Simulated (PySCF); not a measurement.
**Löwdin shares of the frontier orbitals**

Pt(CS)4, C4PtS4 (singlet state).
Structure used (PBE0-D3(BJ)/def2-SVP), in Å, numbered top down from 1:
```
atom  x, y, z in Å
Pt1    0.0111   -0.0081    0.0002
C2    -0.0041   -0.0130    1.9364
S3    -0.0150   -0.0160    3.4810
C4     1.8380   -0.0213   -0.6388
S5     3.2952   -0.0322   -1.1500
C6    -0.8831    1.5858   -0.6395
S7    -1.5931    2.8587   -1.1505
C8    -0.8995   -1.5824   -0.6641
S9    -1.6167   -2.8409   -1.2004
```

Computed, not measured: TDDFT wB97X-D/def2-SVPD, vertical, gas phase, core orbitals frozen in the response, def2 core potentials past Kr (PySCF). Spin–orbit coupling is left out.

Kohn–Sham orbitals with the atoms that hold most of them (Löwdin shares over 4%, at most four atoms):

```csv
orbital,ε (eV),atoms
HOMO-3,-10.62,"Pt1 32%, S3 12%, S7 12%, S5 12%"
HOMO-2,-8.37,"Pt1 35%, C8 9%, C2 9%, C6 8%"
HOMO-1,-8.35,"Pt1 34%, C2 9%, C6 9%, S9 9%"
HOMO,-8.34,"Pt1 34%, C4 10%, S3 9%, C8 9%"
LUMO,-0.81,"C8 17%, C2 14%, C6 14%, S9 13%"
LUMO+1,-0.81,"C2 19%, C6 17%, S3 14%, S7 13%"
LUMO+2,-0.80,"C4 18%, C8 17%, S5 14%, S9 13%"
```

Within 0.005 eV of a neighbour in this list lie LUMO/LUMO+1/LUMO+2 (point group found: Td); within a degenerate set the shares of single atoms can hang on how the components are chosen.

Q: How does S1 compare with the orbital gap of 7.53 eV?

A: S1 is at 3.18 eV (f = 0.0000), 4.35 eV below the gap, made of HOMO-2→LUMO/LUMO+1/LUMO+2 (≥26%), HOMO→LUMO/LUMO+1/LUMO+2 (≥24%), HOMO-1→LUMO/LUMO+1/LUMO+2 (≥23%). Its leading pair isn't HOMO and LUMO; the energies of that pair differ by 7.56 eV. Without the coupling terms of the response equations the lowest excitation would equal the gap.

Next come S2 at 3.26 eV (f 0.0000), HOMO→LUMO/LUMO+1/LUMO+2 (≥45%), HOMO-1→LUMO/LUMO+1/LUMO+2 (≥45%); S3 at 3.27 eV (f 0.0001), HOMO→LUMO/LUMO+1/LUMO+2 (≥48%), HOMO-2→LUMO/LUMO+1/LUMO+2 (≥45%); S4 at 3.27 eV (f 0.0001), HOMO-1→LUMO/LUMO+1/LUMO+2 (≥47%), HOMO-2→LUMO/LUMO+1/LUMO+2 (≥45%); S5 at 3.36 eV (f 0.0000), HOMO→LUMO/LUMO+1/LUMO+2 (≥50%), HOMO-1→LUMO/LUMO+1/LUMO+2 (≥41%).

Orbitals of the list HOMO-3 to LUMO+2 that lie within 0.01 eV of each other are written together with a slash and their weights summed (≥ marks a lower bound); for degenerate orbitals outside that list single weights are arbitrary.

On one thread of an Intel Xeon at 2.50 GHz, no GPU (shared host), this took 23 min wall, 18 min CPU (with the writing of density and orbital grids) and 1.3 GiB of memory at its peak.
